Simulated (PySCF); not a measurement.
A species of formula C6H14O2 has this rotational fingerprint, computed with PBE0-D3(BJ)/def2-SVP geometry optimisation, gas phase in PySCF 2.14.0:

* Rotational constants: A = 2207, B = 1708, C = 1234 MHz
* Dipole components: |μa| = 0.80 D, |μb| = 0.66 D, |μc| = 1.47 D
* Inertial defect: -115.37 u·Å²
* κ: -0.03

Question: Which candidate fits, each taken in the one conformer that was computed?
A. `[CH3:1][C@H:2]([CH2:3][OH:4])[CH2:5][CH2:6][CH2:7][OH:8]` with C1–C2–C3–O4 -61°, C2–C3–O4–H -68°, C1–C2–C5–C6 -62°, C2–C5–C6–C7 -65°, C5–C6–C7–O8 66° (2-methylpentane-1,5-diol)
B. `[CH3:1][CH2:2][CH2:3][CH:4]([O:5][CH3:6])[O:7][CH3:8]` with C1–C2–C3–C4 179°, C2–C3–C4–O5 61°, C3–C4–O5–C6 176°, C3–C4–O7–C8 -82°
C. `[CH3:1][O:2][CH:3]([O:4][CH3:5])[CH:6]([CH3:7])[CH3:8]` with C1–O2–C3–O4 -63°, O2–C3–O4–C5 157°, O2–C3–C6–C7 62°
D. `[OH:1][CH2:2][CH2:3][CH2:4][CH2:5][CH2:6][CH2:7][OH:8]` with H–O1–C2–C3 61°, O1–C2–C3–C4 179°, C2–C3–C4–C5 179°, C3–C4–C5–C6 -179°, C4–C5–C6–C7 180°
E. `[CH3:1][C@H:2]([OH:3])[CH2:4][C:5]([CH3:6])([CH3:7])[OH:8]` with C1–C2–O3–H -162°, C1–C2–C4–C5 -174°, C2–C4–C5–C6 -175°, C4–C5–O8–H 174° (hexylene glycol)

Answer: C. It is COC(OC)C(C)C, an asymmetric top, point group C1. The candidates at the same level (rigid rotor, commonest isotopes):

| SMILES | A (MHz) | B (MHz) | C (MHz) | μa (D) | μb (D) | μc (D) | Δ (u·Å²) | point group | rotor |
| --- | --- | --- | --- | --- | --- | --- | --- | --- | --- |
| C[C@H](O)CC(C)(C)O | 3292 | 1270 | 1174 | 3.20 | 1.23 | 0.90 | -121.00 | C1 | near-prolate asymmetric top |
| CCCC(OC)OC | 2645 | 1295 | 970.3 | 0.85 | 1.12 | 1.05 | -60.38 | C1 | asymmetric top |
| OCCCCCCO | 12006 | 480.6 | 471.3 | 0.00 | 0.00 | 2.26 | -21.21 | C2 | near-prolate asymmetric top |
| COC(OC)C(C)C | 2207 | 1708 | 1234 | 0.80 | 0.66 | 1.47 | -115.37 | C1 | asymmetric top |
| C[C@H](CO)CCCO | 3605 | 1029 | 961.2 | 1.61 | 1.23 | 0.93 | -105.42 | C1 | near-prolate asymmetric top |

`OCCCCCCO` has A 444 % too high; `CCCC(OC)OC` has B 24 % too low; `C[C@H](O)CC(C)(C)O` has A 49 % too high; `C[C@H](CO)CCCO` has A 63 % too high. No structure here is proved a minimum.

Time and hardware: 5 timed runs behind this (PBE0-D3(BJ)/def2-SVP geometry optimisation; inputs of 22 atoms) needed 80 s to 4.7 min of wall time each (median 2.4 min), on one thread of Arm Neoverse N1 (where recorded). Some hosts were shared with other jobs.
